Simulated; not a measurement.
Correlation energies from several functionals, in hartree. Species: C4+ [He]; Cu [Ar] 3d10 4s1; In+ [Kr] 4d10 5s2; Pb3+ [Xe] 4f14 5d10 6s1. Calculated with a radial shooting solver on a logarithmic mesh with Libxc functionals: non-relativistic Kohn-Sham, exchange-only PBE, spin-polarised, spherical densities, point nucleus. Every spin shell is full or empty, so the densities are truly spherical. Functionals are evaluated on that one density, not self-consistently.

functional        C4+       Cu      In+     Pb3+
PW92         -0.17274  -2.5410  -4.6134  -8.4074
VWN5         -0.17367  -2.5531  -4.6336  -8.4418
Chachiyo     -0.16972  -2.5009  -4.5525  -8.3178
PBE         -0.046819  -1.3385  -2.5661  -4.9478
PBEsol      -0.060199  -1.5361  -2.9054  -5.5323
P86         -0.058101  -1.5222  -2.9098  -5.5519
AM05         -0.15055  -2.3377  -4.2958  -7.9306
OP (B88)    -0.071544  -1.3162  -2.3784  -4.2814
TPSS        -0.047811  -1.3412  -2.5689  -4.9442
revTPSS     -0.050082  -1.3640  -2.6003  -4.9823
r2SCAN      -0.042847  -1.3702  -2.5833  -4.9800
B95         -0.063876  -1.5963  -3.1288  -6.1589

Cost: 4 timed runs behind this needed 0.1 to 0.41 s of wall time each, on one thread (processor not recorded).
